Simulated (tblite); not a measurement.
Compound: C7H7O2 (doublet state).
Numbering: `[CH2:1][C:2]1=[C:3]([CH:4]=[CH2:5])[C@H:6]1[O:7][CH:8]=[O:9]` (hydrogens: H10, H11 on C1; H12 on C4; H13, H14 on C5; H15 on C6; H16 on C8)
Bond orders are those of one Lewis drawing.

Computed with GFN2-xTB (tblite), gas phase: L-BFGS steps from a force-field or distance-geometry start until the largest atomic force falls under 0.01 eV/Å.

Step 44: E = -722.1180 eV
```
atom  x, y, z in Å  |  force x, y, z in eV/Å
C1      0.4769    2.5567    0.7614   -0.041   0.027   0.032
C2      0.1972    1.2715    0.5464    0.019   0.030   0.004
C3     -0.7123    0.2428    0.3740    0.044  -0.008  -0.017
C4     -2.0174   -0.2078    0.2550    0.045  -0.010  -0.009
C5     -2.3428   -1.4755   -0.0933   -0.010   0.003  -0.044
C6      0.7265   -0.0912    0.2494   -0.022   0.020   0.002
O7      1.2456   -0.3394   -1.0639   -0.032   0.002   0.040
C8      2.2953   -1.1237   -1.1753   -0.029   0.047  -0.001
O9      2.8887   -1.6793   -0.2969   -0.010  -0.005  -0.024
H10    -0.3133    3.2620    0.9626    0.036  -0.010  -0.003
H11     1.4861    2.9297    0.7527    0.010  -0.024  -0.017
H12    -2.8004    0.5132    0.4593    0.019  -0.009   0.025
H13    -1.5843   -2.1994   -0.3360    0.003  -0.012   0.052
H14    -3.3681   -1.7881   -0.1612   -0.023  -0.029  -0.019
H15     1.2603   -0.6695    1.0017   -0.041   0.013  -0.041
H16     2.5544   -1.1932   -2.2473    0.031  -0.036   0.021
```

Step 45: E = -722.1188 eV
```
atom  x, y, z in Å  |  force x, y, z in eV/Å
C1      0.4804    2.5569    0.7626   -0.016   0.028   0.023
C2      0.1974    1.2732    0.5435   -0.018   0.029   0.017
C3     -0.7160    0.2469    0.3731    0.056  -0.020  -0.023
C4     -2.0200   -0.2084    0.2559    0.056   0.000  -0.013
C5     -2.3396   -1.4782   -0.0924   -0.013   0.027  -0.037
C6      0.7221   -0.0902    0.2458   -0.021   0.012   0.005
O7      1.2413   -0.3396   -1.0669   -0.018   0.000   0.033
C8      2.2927   -1.1221   -1.1746   -0.025   0.030  -0.008
O9      2.8834   -1.6784   -0.2948   -0.011   0.003  -0.013
H10    -0.3062    3.2649    0.9648    0.014  -0.002   0.002
H11     1.4906    2.9277    0.7542    0.009  -0.031  -0.019
H12    -2.8046    0.5120    0.4604    0.028  -0.036   0.011
H13    -1.5776   -2.2012   -0.3299   -0.016   0.011   0.052
H14    -3.3644   -1.7924   -0.1657   -0.008  -0.033  -0.011
H15     1.2554   -0.6695    0.9972   -0.037   0.008  -0.029
H16     2.5576   -1.1925   -2.2449    0.020  -0.026   0.012
```

**Question.** Estimate the geometry and energy of step 46. (The exact step hangs on the optimiser's Hessian estimate; all steps are aligned on step 45, rigid shifts and turns removed.)

**Answer.** E = -722.1194 eV, largest force 0.059 eV/Å
```
atom  x, y, z in Å  |  force x, y, z in eV/Å
C1      0.4833    2.5575    0.7644    0.009   0.020   0.007
C2      0.1973    1.2753    0.5416   -0.043   0.017   0.026
C3     -0.7181    0.2501    0.3714    0.040  -0.020  -0.018
C4     -2.0211   -0.2092    0.2564    0.044   0.006  -0.017
C5     -2.3374   -1.4803   -0.0924   -0.011   0.038  -0.026
C6      0.7186   -0.0889    0.2434   -0.006   0.008   0.002
O7      1.2376   -0.3392   -1.0686   -0.003   0.003   0.005
C8      2.2902   -1.1201   -1.1742   -0.013   0.004  -0.011
O9      2.8792   -1.6773   -0.2937   -0.012   0.009   0.002
H10    -0.3003    3.2680    0.9653   -0.009   0.012   0.010
H11     1.4947    2.9253    0.7561    0.008  -0.032  -0.017
H12    -2.8072    0.5099    0.4619    0.033  -0.049   0.000
H13    -1.5727   -2.2029   -0.3241   -0.027   0.024   0.045
H14    -3.3618   -1.7966   -0.1696    0.009  -0.028  -0.004
H15     1.2504   -0.6698    0.9935   -0.024  -0.002  -0.007
H16     2.5598   -1.1931   -2.2430    0.004  -0.010   0.002
```

The energy changes by -0.0006 eV. The first-order estimate −F·Δx gives -0.0009 eV and the mean of the old and new forces, exact on a quadratic surface, -0.0006 eV. The step makes an angle of 73° with the force vector and moves no atom by more than 0.008 Å.

The cost below is that of the whole relaxation. Hardware: one thread, Arm Neoverse V1 (aarch64), shared host with 64 logical CPUs at a one-minute load of 32. Cost: 0.52 s of wall time.
